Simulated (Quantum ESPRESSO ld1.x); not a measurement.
The numbers below are computed, except where a source is named.
The run below uses ld1.x (Quantum ESPRESSO 7.5).

```
 &input
    zed=92.0,
    iswitch=1,
    rel=0,
    lsd=1,
    dft='PW',
    config='[Rn] 5f3 6d1 7s2',
    verbosity='high',
    prefix='ld1',
    max_out_wfc=37,
    file_charge='ld1.rho',
 /
```

Command: `OMP_NUM_THREADS=1 ld1.x < ld1.in > ld1.out`

Output (excerpt):

```
     Program LD1 v.7.5 starts

     --------------------------- All-electron run ----------------------------

     atomic number is 92.00
     dft =PW   lsd =1 sic =0 latt =0  beta=0.20 tr2=1.0E-14
     Exchange-correlation= PW
                           (   1   4   0   0   0   0   0)
     mesh =2017 r(mesh) = 100.10418 a.u. xmin = -7.00 dx = 0.00800
     1 Ry =  13.60569312 eV

     n l     nl                  e(Ry)          e(Ha)          e(eV)
     1 0     1S 1( 1.00)   -7378.697641174   -3689.348820587-100392.2957532
     2 0     2S 1( 1.00)   -1279.546239205    -639.773119602 -17409.1134673
     2 1     2P 1( 3.00)   -1238.205262049    -619.102631025 -16846.6408187
     3 0     3S 1( 1.00)    -322.236742150    -161.118371075  -4384.2542266
     3 1     3P 1( 3.00)    -301.957577982    -150.978788991  -4108.3421422
     4 0     4S 1( 1.00)     -81.051224090     -40.525612045  -1102.7580822
     4 1     4P 1( 3.00)     -71.702040360     -35.851020180   -975.5559574
     3 2     3D 1( 5.00)    -263.951431193    -131.975715596  -3591.2421722
     5 0     5S 1( 1.00)     -17.688153016      -8.844076508   -240.6595818
     5 1     5P 1( 3.00)     -14.079070012      -7.039535006   -191.5555060
     4 2     4D 1( 5.00)     -54.242831250     -27.121415625   -738.0113161
     6 0     6S 1( 1.00)      -2.698276911      -1.349138455    -36.7119276
     5 2     5D 1( 5.00)      -7.781168633      -3.890584316   -105.8681926
     4 3     4F 1( 7.00)     -30.054666641     -15.027333320   -408.9145712
     6 1     6P 1( 3.00)      -1.686253629      -0.843126814    -22.9426494
     5 3     5F 1( 3.00)      -0.786142684      -0.393071342    -10.6960161
     6 2     6D 1( 1.00)      -0.311764851      -0.155882425     -4.2417769
     7 0     7S 1( 1.00)      -0.272967056      -0.136483528     -3.7139060
     1 0     1S 2( 1.00)   -7378.697670160   -3689.348835080-100392.2961476
     2 0     2S 2( 1.00)   -1279.542385688    -639.771192844 -17409.0610375
     2 1     2P 2( 3.00)   -1238.202769985    -619.101384993 -16846.6069125
     3 0     3S 2( 1.00)    -322.209003796    -161.104501898  -4383.8768271
     3 1     3P 2( 3.00)    -301.931808578    -150.965904289  -4107.9915316
     4 0     4S 2( 1.00)     -81.035228546     -40.517614273  -1102.5404517
     4 1     4P 2( 3.00)     -71.685350781     -35.842675391   -975.3288841
     3 2     3D 2( 5.00)    -263.931442498    -131.965721249  -3590.9702121
     5 0     5S 2( 1.00)     -17.581390457      -8.790695229   -239.2070032
     5 1     5P 2( 3.00)     -13.966362508      -6.983181254   -190.0220423
     4 2     4D 2( 5.00)     -54.224079682     -27.112039841   -737.7561880
     6 0     6S 2( 1.00)      -2.584935791      -1.292467895    -35.1698431
     5 2     5D 2( 5.00)      -7.656446944      -3.828223472   -104.1712675
     4 3     4F 2( 7.00)     -30.029097901     -15.014548951   -408.5666908
     6 1     6P 2( 3.00)      -1.585761684      -0.792880842    -21.5753868
     5 3     5F 2( 0.00)      -0.655624096      -0.327812048     -8.9202202
     6 2     6D 2( 0.00)      -0.251490049      -0.125745025     -3.4216964
     7 0     7S 2( 1.00)      -0.247654542      -0.123827271     -3.3695117

     final scf error:  7.5E-15 reached in  53 iterations

     Etot =  -51316.873504 Ry,  -25658.436752 Ha, -698201.632934 eV
     Total magnetization:    4.00 Bohr mag.

     Ekin =   51302.591052 Ry,   25651.295526 Ha,  698007.310266 eV
     Encl = -121753.538777 Ry,  -60876.769388 Ha,-1656541.285237 eV
     Eh   =   19984.197182 Ry,    9992.098591 Ha,  271898.854165 eV
     Exc  =    -850.122961 Ry,    -425.061481 Ha,  -11566.512127 eV

     normalization and overlap integrals

     s(1S/1S) =  1.000000  <r> =   0.0164  <r2> =    0.0004  r(max) =   0.0110
     s(2S/2S) =  1.000000  <r> =   0.0688  <r2> =    0.0055  r(max) =   0.0593
     s(2P/2P) =  1.000000  <r> =   0.0580  <r2> =    0.0041  r(max) =   0.0459
     s(3S/3S) =  1.000000  <r> =   0.1714  <r2> =    0.0334  r(max) =   0.1598
     s(3P/3P) =  1.000000  <r> =   0.1625  <r2> =    0.0305  r(max) =   0.1499
     s(4S/4S) =  1.000000  <r> =   0.3661  <r2> =    0.1507  r(max) =   0.3472
     s(4P/4P) =  1.000000  <r> =   0.3655  <r2> =    0.1512  r(max) =   0.3445
     s(3D/3D) =  1.000000  <r> =   0.1408  <r2> =    0.0231  r(max) =   0.1170
     s(5S/5S) =  1.000000  <r> =   0.7569  <r2> =    0.6395  r(max) =   0.7191
     s(5P/5P) =  1.000000  <r> =   0.7897  <r2> =    0.6991  r(max) =   0.7425
     s(4D/4D) =  1.000000  <r> =   0.3617  <r2> =    0.1502  r(max) =   0.3336
     s(6S/6S) =  1.000000  <r> =   1.6825  <r2> =    3.1606  r(max) =   1.5376
     s(5D/5D) =  1.000000  <r> =   0.8804  <r2> =    0.8790  r(max) =   0.7979
     s(4F/4F) =  1.000000  <r> =   0.3488  <r2> =    0.1420  r(max) =   0.2820
     s(6P/6P) =  1.000000  <r> =   1.8942  <r2> =    4.0351  r(max) =   1.6790
     s(5F/5F) =  1.000000  <r> =   1.3010  <r2> =    2.0499  r(max) =   0.9982
     s(6D/6D) =  1.000000  <r> =   2.9106  <r2> =    9.9705  r(max) =   2.2755
     s(7S/7S) =  1.000000  <r> =   4.5674  <r2> =   23.4962  r(max) =   3.9520
     s(1S/1S) =  1.000000  <r> =   0.0164  <r2> =    0.0004  r(max) =   0.0110
     s(2S/2S) =  1.000000  <r> =   0.0688  <r2> =    0.0055  r(max) =   0.0593
     s(2P/2P) =  1.000000  <r> =   0.0580  <r2> =    0.0041  r(max) =   0.0459
     s(3S/3S) =  1.000000  <r> =   0.1714  <r2> =    0.0334  r(max) =   0.1598
     s(3P/3P) =  1.000000  <r> =   0.1625  <r2> =    0.0305  r(max) =   0.1499
     s(4S/4S) =  1.000000  <r> =   0.3661  <r2> =    0.1507  r(max) =   0.3472
     s(4P/4P) =  1.000000  <r> =   0.3655  <r2> =    0.1512  r(max) =   0.3445
     s(3D/3D) =  1.000000  <r> =   0.1408  <r2> =    0.0231  r(max) =   0.1170
     s(5S/5S) =  1.000000  <r> =   0.7559  <r2> =    0.6378  r(max) =   0.7191
     s(5P/5P) =  1.000000  <r> =   0.7886  <r2> =    0.6972  r(max) =   0.7365
     s(4D/4D) =  1.000000  <r> =   0.3617  <r2> =    0.1502  r(max) =   0.3336
     s(6S/6S) =  1.000000  <r> =   1.6921  <r2> =    3.1984  r(max) =   1.5376
     s(5D/5D) =  1.000000  <r> =   0.8789  <r2> =    0.8763  r(max) =   0.7979
     s(4F/4F) =  1.000000  <r> =   0.3487  <r2> =    0.1419  r(max) =   0.2820
     s(6P/6P) =  1.000000  <r> =   1.9113  <r2> =    4.1127  r(max) =   1.6925
     s(5F/5F) =  1.000000  <r> =   1.3154  <r2> =    2.1108  r(max) =   0.9982
     s(6D/6D) =  1.000000  <r> =   3.0583  <r2> =   11.1317  r(max) =   2.3122
     s(7S/7S) =  1.000000  <r> =   4.7368  <r2> =   25.2991  r(max) =   4.0805

     ------------------------ End of All-electron run ------------------------
```

Run on one thread of a shared host, so times are rough (Intel(R) Xeon(R) Processor @ 2.60GHz): 0.89 s of CPU time, 1.7 s wall, 53 iterations on 2017 mesh points.
